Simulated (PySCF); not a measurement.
Geometry (Å), atoms numbered from 1 in this order:
```xyz
19

W    -0.380   -0.027   -0.002
As   -0.435   -0.005    2.528
H     0.823    0.238    3.354
H    -0.902   -1.224    3.302
H    -1.300    1.006    3.258
As   -0.387   -0.016   -2.535
H    -0.757   -1.267   -3.309
H     0.855    0.315   -3.354
H    -1.315    0.928   -3.276
As    2.213    0.086    0.040
H     2.977    0.951   -0.947
H     3.046   -1.165   -0.165
H     2.951    0.570    1.279
C    -2.364   -0.119   -0.022
O    -3.520   -0.170   -0.033
C    -0.472    2.013   -0.010
O    -0.536    3.164   -0.014
C    -0.298   -2.067   -0.002
O    -0.262   -3.218   -0.006
```

Geometry: PBE0-D3(BJ)/def2-SVP; GIAO shifts from PySCF, gas phase, scalar relativity only through the core potential, averaged over equivalent atoms.

At wB97X-D/pcSseg-1 (def2-TZVP on W) (310 basis functions):
```tsv
atoms	δ (ppm)
As2/As6	318.5
As10	286.6
H3/H4/H5/H7/H8/H9	4.36
H11/H12/H13	3.74
C14	228.6
C16/C18	220.5
O15	412.6
O17/O19	402.4
```

Shifts are taken against calculated references (same method and geometry level): ⁷⁵As (σref 1895.54) vs AsH3; ¹H (σref 31.38) and ¹³C (σref 184.54) vs TMS; ¹⁷O (σref 333.19) vs H2O.

Task: Predict the values at PBE0/pcSseg-1 (def2-TZVP on W) on the same geometry.

Result: 
```csv
atoms,δ at PBE0/pcSseg-1 (def2-TZVP on W),change
As2/As6,320.4,+1.9
As10,288.4,+1.8
H3/H4/H5/H7/H8/H9,4.54,+0.18
H11/H12/H13,3.89,+0.15
C14,225.7,-2.9
C16/C18,218.2,-2.3
O15,411.2,-1.4
O17/O19,402.2,-0.2
```

Chemical shifts δ = σref − σ; ⁷⁵As (σ = 1910.42 ppm) vs AsH3; ¹H (σ = 31.27 ppm) and ¹³C (σ = 184.41 ppm) against TMS; H2O for ¹⁷O (σ = 334.56 ppm), all at this level.

The largest change is at C14 (carbon bonded to O, W). Cost: 310 basis functions.

W is described by an effective core potential, so it has no shielding of its own here; spin–orbit effects on the atoms bonded to it, which can be large, are absent, and the values of these neighbours are rough. Relativistic effects, spin–orbit coupling among them, are left out; they matter for As and for the light atoms bonded to it. Unscaled 17O shifts of doubly bonded oxygen tend to come out too high, by tens of ppm or more. Experimental scales use liquid or dissolved standards, which lie at an offset from isolated H2O (liquid H2O: subtract about 36 ppm).

Wall-clock times with 19 atoms in the input: PBE0/pcSseg-1 W:def2-TZVP NMR shielding, 88 s; wB97X-D/pcSseg-1 W:def2-TZVP NMR shielding, 90 s. They ran on 2 threads of AMD EPYC 9R45. The times give a sense of scale, and aren't a controlled comparison. The hosts were shared, so the times are rough.
